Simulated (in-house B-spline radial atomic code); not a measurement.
Ra. Computed with a B-spline radial atomic code. Model: non-relativistic spherical atom: semilocal Troullier-Martins pseudo-atom, one channel per l, against all electrons, high spin, G0W0 and RPA with empty states to l = 8, local potential for every l without a channel, a model core (radius 0 = none) keeps its share of the functional.

The core holds an angular momentum without a channel of its own, so the local potential lets valence electrons into it.

Without relativity these are model numbers for so heavy an element.

What the tables leave out is listed at the end.

The pseudopotential gives back the lowest level of each angular momentum of its own functional in the configuration it was made in; a second state of the same l is only approximately right. Exact exchange, RPA and GW see the smooth pseudo-orbitals and miss the exchange with the core, for which the functional's share stands in. The column with an uncorrelated core keeps all orbitals and exact exchange, and so separates missing core correlation from pseudisation. Only the three outermost levels and the lowest empty one were computed. RPA here is direct RPA, with no exchange kernel, and its energies carry an (l + 1/2)⁻⁴ tail. A hybrid on a potential with a model core restores only its own semilocal share of the core's exchange.

Command:
```bash
python run_psgw.py task.json out
```
Settings (lengths in bohr, energies in hartree):
```
Z                      88
electrons              88
configuration          [Rn] 7s2
generated_in           [Rn] 7s2
functional             pbe,pbe
core_shells            14
radius_factor          1.15
core_correction        True
ion_configuration      [Rn] 7s1
```

Time taken, with all properties: 93 s on 1 thread of Arm Neoverse N1 (shared host).

Given: made with PBE; model core radius 1.543 bohr; local radius 2.376 bohr; mean-field start PBE0.

Valence shells of the generating configuration: 6p, 7s.

Channel: s 3.4, p 2.195, d 3.071 (radii in bohr).

Computed: largest level miss in the spin-unpolarised generating configuration 0 eV; valence RPA correlation energy all-electron orbitals -0.29296 hartree; valence RPA correlation energy pseudo -0.38096 hartree; all-electron RPA polarisability, core included 201.33 bohr³; ionisation by mean-field pseudo minus all 0.088 eV; ionisation by RPA all-electron 5.0538 eV; ionisation by RPA pseudo minus all 0.183 eV.

| level | occupied | mean-field all-electron (eV) | mean-field pseudo minus all (eV) | G0W0 all-electron (eV) | G0W0 uncorrelated core minus all (eV) | G0W0 pseudo minus all (eV) | exchange self-energy all-electron (eV) | exchange self-energy pseudo (eV) |
| --- | --- | --- | --- | --- | --- | --- | --- | --- |
| 7s | 1 | -3.4204 | -0.077 | -4.9747 | 0.073 | -0.209 | -5.7707 | -5.6893 |
| 6d (empty) | 0 | -1.8296 | 0.009 | -0.83453 | 0.122 | 0.057 | -4.2234 | -2.7037 |

Q: What is the ionisation by mean-field all-electron?

A: 4.7245 eV.

Q: What is the pseudo-atom RPA polarisability?

A: 189.78 bohr³.

Among the listed levels the largest G0W0 shift of the pseudo-atom is -0.21 eV, for 7s on the PBE0 start, while leaving the core uncorrelated moves that level by +0.07 eV. So pseudisation and the lost core exchange, not the missing core correlation, make the error. Not in the tables (levels of low weight, unsolved or above zero; the highest and the empty levels are kept at any weight): the PBE start was refused, since an empty level lay at or below an occupied one; on PBE0 the G0W0 levels 6p (pseudo minus all +1.60 eV, weights 0.52 and 0.40); no Hartree-Fock pseudo-atom is run with a model core.
